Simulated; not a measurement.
Nudged elastic band run: C$_{3}$H$_{7}$AlO

The input (input.yaml):

```yaml
crystal:
  periodic: [false, false, false]
  atoms:
    - { symbol: C, position_ang: [-1.597932, -1.158489, 0.29998] }
    - { symbol: O, position_ang: [-0.621404, -0.612808, -0.59925] }
    - { symbol: C, position_ang: [0.572984, -0.153584, 0.049894] }
    - { symbol: C, position_ang: [1.451375, 0.707259, -0.903978] }
    - { symbol: Al, position_ang: [0.761806, 1.727711, 0.596433] }
    - { symbol: H, position_ang: [-2.44841, -1.464581, -0.308757] }
    - { symbol: H, position_ang: [-1.202727, -2.029931, 0.838525] }
    - { symbol: H, position_ang: [-1.916416, -0.408346, 1.037312] }
    - { symbol: H, position_ang: [1.10915, -0.971134, 0.542492] }
    - { symbol: H, position_ang: [2.477899, 0.367253, -1.035232] }
    - { symbol: H, position_ang: [0.972831, 0.86791, -1.872431] }
    - { symbol: H, position_ang: [0.517844, 3.073539, 1.389012] }
basis:
  gaussian: { orbitals: "6-31G" }
hamiltonian:
  xc: cam_b3lyp
  dispersion: d4
neb:
  order_check: false
  images: 5
  f_tol: 0.05
  max_iterations: 60
  final_atoms:
    - { symbol: C, position_ang: [-1.49893437, -0.94895812, 0.07330452] }
    - { symbol: O, position_ang: [-0.14973541, -1.41494838, 0.14593812] }
    - { symbol: C, position_ang: [0.84626017, -0.40647514, 0.27712662] }
    - { symbol: C, position_ang: [1.074042, 0.64207012, -0.86102446] }
    - { symbol: Al, position_ang: [0.78742775, 1.46902096, 0.88210893] }
    - { symbol: H, position_ang: [-2.14175519, -1.82746514, 0.1200748] }
    - { symbol: H, position_ang: [-1.72177032, -0.28737319, 0.92764309] }
    - { symbol: H, position_ang: [-1.70486191, -0.4079345, -0.85862101] }
    - { symbol: H, position_ang: [1.77167861, -0.92710344, 0.52579295] }
    - { symbol: H, position_ang: [1.97761117, 0.52426163, -1.45692603] }
    - { symbol: H, position_ang: [0.20939495, 0.76670075, -1.52177332] }
    - { symbol: H, position_ang: [0.62764256, 2.76300346, 1.78035579] }
  initial_path:
    images:
      - { positions_ang: [[-1.597932, -1.158489, 0.29998], [-0.621404, -0.612808, -0.59925], [0.572984, -0.153584, 0.049894], [1.451375, 0.707259, -0.903978], [0.761806, 1.727711, 0.596433], [-2.44841, -1.464581, -0.308757], [-1.202727, -2.029931, 0.838525], [-1.916416, -0.408346, 1.037312], [1.10915, -0.971134, 0.542492], [2.477899, 0.367253, -1.035232], [0.972831, 0.86791, -1.872431], [0.517844, 3.073539, 1.389012]] }
      - { positions_ang: [[-1.53553903, -1.03385452, 0.31715667], [-0.54644538, -0.76990087, -0.59035952], [0.63708405, -0.28143601, 0.00828868], [1.42470524, 0.68257554, -0.92369331], [0.70626703, 1.57216813, 0.65133306], [-2.42857754, -1.35996481, -0.25021104], [-1.22597176, -1.76226163, 0.994396], [-1.78589196, -0.15649832, 0.82393241], [1.27430463, -1.0604732, 0.44581517], [2.45651513, 0.45572798, -1.0355835], [0.87304784, 0.84778906, -1.85683097], [0.22750175, 2.81092765, 1.44975635]] }
      - { positions_ang: [[-1.47314605, -0.90922004, 0.33433334], [-0.47148676, -0.92699374, -0.58146905], [0.7011841, -0.40928803, -0.03331664], [1.39803547, 0.65789208, -0.94340862], [0.65072806, 1.41662526, 0.70623313], [-2.40874508, -1.25534861, -0.19166508], [-1.24921651, -1.49459225, 1.150267], [-1.65536791, 0.09534935, 0.61055282], [1.43945925, -1.1498124, 0.34913835], [2.43513126, 0.54420296, -1.035935], [0.77326468, 0.82766813, -1.84123094], [-0.0628405, 2.54831629, 1.51050069]] }
      - { positions_ang: [[-1.41075308, -0.78458555, 0.35151001], [-0.39652814, -1.0840866, -0.57257857], [0.76528416, -0.53714004, -0.07492196], [1.37136571, 0.63320861, -0.96312392], [0.59518909, 1.26108239, 0.76113319], [-2.38891263, -1.15073242, -0.13311912], [-1.27246127, -1.22692288, 1.306138], [-1.52484387, 0.34719703, 0.39717322], [1.60461388, -1.2391516, 0.25246152], [2.41374739, 0.63267793, -1.0362865], [0.67348152, 0.80754719, -1.8256309], [-0.35318275, 2.28570494, 1.57124504]] }
      - { positions_ang: [[-1.44014685, -0.83937641, 0.25877485], [-0.3142639, -1.19437386, -0.33307301], [0.79227616, -0.49358507, 0.04242757], [1.2722578, 0.63616245, -0.92909077], [0.65926864, 1.33039524, 0.80145844], [-2.30652682, -1.37630999, -0.04872115], [-1.42223095, -0.91373965, 1.17997303], [-1.58484989, 0.09548652, -0.02142485], [1.66030212, -1.13513555, 0.343572], [2.26836865, 0.59653917, -1.17649968], [0.518786, 0.79393171, -1.72434504], [-0.02624098, 2.44480445, 1.64094862]] }
      - { positions_ang: [[-1.46954061, -0.89416727, 0.16603968], [-0.23199966, -1.30466112, -0.09356744], [0.81926816, -0.45003011, 0.15977709], [1.1731499, 0.63911628, -0.89505761], [0.72334819, 1.3997081, 0.84178369], [-2.224141, -1.60188756, 0.03567683], [-1.57200064, -0.60055642, 1.05380806], [-1.6448559, -0.15622399, -0.44002293], [1.71599037, -1.03111949, 0.43468247], [2.12298991, 0.5604004, -1.31671286], [0.36409047, 0.78031623, -1.62305918], [0.30070079, 2.60390395, 1.71065221]] }
      - { positions_ang: [[-1.49893437, -0.94895812, 0.07330452], [-0.14973541, -1.41494838, 0.14593812], [0.84626017, -0.40647514, 0.27712662], [1.074042, 0.64207012, -0.86102446], [0.78742775, 1.46902096, 0.88210893], [-2.14175519, -1.82746514, 0.1200748], [-1.72177032, -0.28737319, 0.92764309], [-1.70486191, -0.4079345, -0.85862101], [1.77167861, -0.92710344, 0.52579295], [1.97761117, 0.52426163, -1.45692603], [0.20939495, 0.76670075, -1.52177332], [0.62764256, 2.76300346, 1.78035579]] }
```

Run as:

```bash
$ dft run input.yaml --threads 1 --pin off --max-ram 2048MiB --backend cpu --events-out ev --progress --plain --runs-dir out
```

Output, in part (warnings, iteration lines, the closing report on the highest movable image, with atoms numbered from 0):

```
NEB end point (image 0): max|allowed force component| = 1.036e-2 eV/Å (the criterion of neb.relax_end_points is 1.000e-2)
NEB end point (image 6): max|allowed force component| = 1.396e-2 eV/Å (the criterion of neb.relax_end_points is 1.000e-2)
NEB iter   1: max|band force component| = 9.459e0 eV/Å  barrier→ = 1.8567 eV  barrier← = 1.7811 eV  Δτ_max = 0.1988 Å  (196 SCF iters)
NEB iter   2: max|band force component| = 1.753e0 eV/Å  barrier→ = 0.3205 eV  barrier← = 0.2449 eV  Δτ_max = 0.1995 Å  (156 SCF iters)
NEB iter   3: max|band force component| = 5.701e-1 eV/Å  barrier→ = 0.1839 eV  barrier← = 0.1083 eV  Δτ_max = 0.1987 Å  (159 SCF iters)
NEB iter   4: max|band force component| = 2.046e-1 eV/Å  barrier→ = 0.1412 eV  barrier← = 0.0656 eV  CI = image 3  Δτ_max = 0.1989 Å  (161 SCF iters)
NEB iter   5: max|band force component| = 1.524e-1 eV/Å  barrier→ = 0.1209 eV  barrier← = 0.0453 eV  CI = image 3  Δτ_max = 0.1986 Å  (157 SCF iters)
NEB iter   6: max|band force component| = 1.668e-1 eV/Å  barrier→ = 0.1125 eV  barrier← = 0.0369 eV  CI = image 3  Δτ_max = 0.0996 Å  (158 SCF iters)
NEB iter   7: max|band force component| = 1.156e-1 eV/Å  barrier→ = 0.1134 eV  barrier← = 0.0378 eV  CI = image 3  Δτ_max = 0.0243 Å  (158 SCF iters)
NEB iter   8: max|band force component| = 4.881e-2 eV/Å  barrier→ = 0.1128 eV  barrier← = 0.0372 eV  CI = image 3  Δτ_max = 0.0000 Å  (291 SCF iters)
Total energy: -11861.40744523 eV, -435.8986836614 hartree
Atom 0 at    -1.594554    -0.944061     0.167246 Å, force    -0.009174    -0.005372    -0.013783 eV/Å
Atom 1 at    -0.295257    -1.227698    -0.368402 Å, force    -0.026174    -0.018756    -0.000709 eV/Å
Atom 2 at     0.776402    -0.398494     0.088392 Å, force     0.017068     0.018541    -0.015274 eV/Å
Atom 3 at     1.284858     0.713166    -0.890121 Å, force     0.022421     0.015156     0.016279 eV/Å
Atom 4 at     0.791504     1.410884     0.852206 Å, force     0.015907    -0.008108     0.001723 eV/Å
Atom 5 at    -2.281166    -1.667929    -0.273650 Å, force     0.011160     0.008301     0.002632 eV/Å
Atom 6 at    -1.608028    -1.043360     1.258896 Å, force     0.006066    -0.003703     0.008703 eV/Å
Atom 7 at    -1.933807     0.068623    -0.100186 Å, force     0.000654     0.000104     0.001419 eV/Å
Atom 8 at     1.599841    -1.045059     0.405088 Å, force    -0.018962     0.003433     0.012859 eV/Å
Atom 9 at     2.267233     0.556930    -1.332200 Å, force    -0.004871     0.006734    -0.010035 eV/Å
Atom 10 at     0.554411     0.955654    -1.669048 Å, force    -0.007275    -0.013710     0.000737 eV/Å
Atom 11 at     0.515564     2.566144     1.895780 Å, force    -0.006821    -0.002621    -0.004550 eV/Å
Dipole moment:    -0.088844     0.338910     0.300961 e Å
```

It converged. A vibrational analysis at the climbing image gives one clearly imaginary mode, 97i cm⁻¹: a first-order saddle point. Limits of this set-up: no polarisation functions.

Final band (atoms are numbered from 1 in the order of the input):

```tsv
image	path coordinate (Å)	energy (kcal/mol)	dihedral C1–O2–C3–Al5 (°)
0	0.00	0.0	-93
1	0.77	0.6	-75
2	1.54	1.8	-52
3	2.31	2.6	-23
4	2.81	2.4	-6
5	3.30	2.0	9
6	3.80	1.7	20
```

The run took 3.5 min on 1 thread of Arm Neoverse V1 (shared host), peak memory 0.17 GiB.
